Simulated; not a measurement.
Consider the ligand exchange at the Si–C bond: `[SiH3]CC[SiH3]` + `[OH][Ga]([OH])[F]` → `[OH][Ga]([F])[O][SiH3]` + `CC[SiH3]`.

Calculated with an electronic-structure code (gas phase, PBE0-D4/def2-TZVP geometries, no zero-point term in ΔE). CCSD(T)/CBS adds triple-zeta CCSD(T) − MP2 to the extrapolated MP2 energy (def2 sets, frozen cores). For Ga outer-core shells are correlated without core-valence functions, which leaves a few kJ/mol of doubt a bond. Scalar relativity is left out up to krypton. One conformer a species, not always the lowest.

```json
{"species": "`[SiH3]CC[SiH3]`", "CCSD(T)/CBS(def2) energy (Eh)": "-660.27249"}
{"species": "`[OH][Ga]([OH])[F]`", "CCSD(T)/CBS(def2) energy (Eh)": "-2175.39098"}
{"species": "`[OH][Ga]([F])[O][SiH3]`", "CCSD(T)/CBS(def2) energy (Eh)": "-2465.70830"}
{"species": "`CC[SiH3]`", "CCSD(T)/CBS(def2) energy (Eh)": "-369.99568"}
```

Problem. Work out ΔE.

Solution. ΔE = (-2465.70830) + (-369.99568) − (-660.27249) − (-2175.39098) = -0.04051 Eh = -106.4 kJ/mol.

Largest T1 diagnostic among the species: 0.014.

In def2-TZVPP, CCSD(T) changes the Hartree–Fock value by +26.1 kJ/mol (the triples alone add +3.6 kJ/mol) and MP2 changes it by +25.4 kJ/mol. From PBE to PBE0 (25 % exact exchange), in def2-TZVPP and without D4, ΔE moves by −6.8 kJ/mol.

Wall-clock times of runs on species here (6 to 14 atoms): PBE0-D4/def2-TZVPP single point (4 runs), 2.4 to 5.5 s each; PBE0-D4/def2-TZVP vibrational analysis (3 runs), 1.7 to 1.8 min each. They ran on 2 to 4 threads of AMD EPYC 7B13 or Intel Xeon Platinum 8488C (where recorded). Some hosts were shared, and the program was a development build.
